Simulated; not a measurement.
Reactions of F2H3SbSi (`[F][Sb]([F])[SiH3]`).

Computed with an electronic-structure code on PBE0-D4/def2-TZVP structures; ΔE is electronic, products minus reactants. CCSD(T)/CBS is the MP2 limit (def2-TZVPP, def2-QZVPP) plus CCSD(T) − MP2 in def2-TZVPP, frozen cores. DFT in def2-TZVPP. def2 core potentials past Kr. For Sb outer-core shells are correlated without core-valence functions, which leaves a few kJ/mol of doubt a bond. One conformer a species, not always the lowest.

```
                                                                       reaction  PBE0-D4 (kcal/mol)  CCSD(T)/CBS(def2) (kcal/mol)
         `[F][Sb]([F])[SiH3]` + `NC[SiH2]S` → `NC[SiH2]S[SiH3]` + `[F][SbH][F]`                -9.5                          -9.8
                     `[F][Sb]([F])[SiH3]` + `NCN` → `NCN[SiH3]` + `[F][SbH][F]`                -3.4                          -5.5
           `[F][Sb]([F])[SiH3]` + `C=C(O)Cl` → `C=C(Cl)O[SiH3]` + `[F][SbH][F]`               -12.4                         -15.7
`[F][Sb]([F])[SiH3]` + `C[NH][AlH][F]` → `C[N]([SiH3])[AlH][F]` + `[F][SbH][F]`                -4.2                          -6.7
           `[F][Sb]([F])[SiH3]` + `O[SiH2]S` → `[SiH3]O[SiH2]S` + `[F][SbH][F]`               -16.0                         -19.4
         `[F][Sb]([F])[SiH3]` + `CSS[SiH3]` → `CSS[SiH2][SiH3]` + `[F][SbH][F]`                 3.1                           4.1
```

Largest T1 diagnostic: 0.015, for `[F][Sb]([F])[SiH3]`.

Wall-clock times of runs on species here (4 to 14 atoms): PBE0-D4/def2-TZVPP single point (14 runs), 1.4 to 6.5 s each on 2 to 4 threads, plus one NVIDIA H100 GPU for one of the runs; PBE0-D4/def2-TZVP vibrational analysis (8 runs), 24 s to 3 min each on 2 to 4 threads. They ran on various AMD EPYC, Arm Neoverse and Intel Xeon processors (where recorded). Some hosts and some GPUs were shared with other jobs. The program was a development build.
